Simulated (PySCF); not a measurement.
Compound: (MeGaAsH)3 ring, C3H12As3Ga3.
Bonds: Ga1–C2, Ga1–As3, Ga1–As9, As3–Ga4, Ga4–C5, Ga4–As6, As6–Ga7, Ga7–C8, Ga7–As9. Hydrogens: H10, H11, H12 on C2; H13 on As3; H14, H15, H16 on C5; H17 on As6; H18, H19, H20 on C8; H21 on As9.

Method used: PBE0-D3(BJ)/def2-SVP geometry optimisation, gas phase (PySCF).

**Question.** How far are the bound atoms from Ga1?

**Answer.** 3 atoms: C2 1.971 Å, As3 2.431 Å, As9 2.434 Å. The nearest atom not counted as bound is H12, at 2.56 Å (others tie with it).

**Question.** List the angles at Ga1.

**Answer.** 
```csv
angle,degrees,distance of the outer atoms (Å)
As3–Ga1–As9,121.3,4.24
C2–Ga1–As9,120.1,3.83
C2–Ga1–As3,118.5,3.79
```

**Question.** What is the shape at Ga1?

**Answer.** Planar: angles 121.3°, 120.1° and 118.5°, sum 360.0°, 0.00 Å off the plane of its three neighbours.

**Question.** What are the other bond lengths?

**Answer.** As6–Ga7, Ga7–As9 2.416 Å. (A selection.)

**Question.** Give some angles away from the centre.

**Answer.** Ga1–As3–Ga4 88.2°, As3–Ga4–As6 120.3°, Ga4–As6–Ga7 83.6°, As6–Ga7–C8 116.0°, As6–Ga7–As9 128.9°, C8–Ga7–As9 114.3°.

**Question.** What are the rotational constants (commonest isotopes, rigid rotor)?

**Answer.** A = 351.1, B = 298.6, C = 209.2 MHz: an asymmetric top.

Point group: C1 (no symmetry element, even within 0.4 Å). Charge 0, singlet. PBE0-D3(BJ)/def2-SVP frequencies: not computed here.

One conformer stands for the species.

Run time: the PBE0-D3(BJ)/def2-SVP geometry optimisation behind this (21 atoms in its input) took 4.5 min on 2 threads of AMD EPYC 9R45, with a peak memory of 4 GiB. The host was shared, so the time is rough.
